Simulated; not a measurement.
Calculated with an electronic-structure code (gas phase, PBE0-D4/def2-TZVP geometries, no zero-point term in ΔE). CCSD(T)/CBS is the MP2 limit (def2-TZVPP, def2-QZVPP) plus CCSD(T) − MP2 in def2-TZVPP, frozen cores. This one scheme is used for every species. Double bonds are as drawn, so ΔE can hold a change between cis and trans. One conformer a species, not always the lowest.

Consider the ligand exchange at a B–C bond: `F/C=C(\Cl)BS` + CH₃OH → `COBS` + `F/C=C/Cl`.

```json
{"species": "`F/C=C(\\Cl)BS`", "CCSD(T)/CBS(def2) energy (Eh)": "-1060.05052"}
{"species": "CH₃OH", "CCSD(T)/CBS(def2) energy (Eh)": "-115.61712"}
{"species": "`COBS`", "CCSD(T)/CBS(def2) energy (Eh)": "-538.86373"}
{"species": "`F/C=C/Cl`", "CCSD(T)/CBS(def2) energy (Eh)": "-636.83467"}
```

Problem. Work out ΔE.

Solution. ΔE = (-538.86373) + (-636.83467) − (-1060.05052) − (-115.61712) = -0.03076 Eh = -80.8 kJ/mol.

Largest T1 diagnostic among the species: 0.014.

In def2-TZVPP, CCSD(T) changes the Hartree–Fock value by +16.6 kJ/mol (the triples alone add +3.6 kJ/mol) and MP2 changes it by +22.0 kJ/mol. The D4 term adds +7.2 kJ/mol with B3LYP and +3.8 kJ/mol with PBE0; it sums over pairs of atoms, weighted by their polarisabilities, and B3LYP, whose exchange is more repulsive, gets the larger term.

B3LYP here is the variant with VWN-RPA as its local correlation; programs differ in this.

Wall times of runs on species here (6 to 9 atoms): PBE0-D4/def2-TZVPP single point (4 runs), 1.2 to 3.6 s each on 2 to 4 threads; MP2/def2-QZVPP single point (3 runs), 12 to 24 s each on 2 to 4 threads; PBE0-D4/def2-TZVP vibrational analysis (3 runs), 29 s to 2 min each on 2 threads; CCSD(T)/def2-QZVPP single point, 87 s on 2 threads. The processor was Arm Neoverse V1 (where recorded). Some hosts were shared, and the program was a development build.
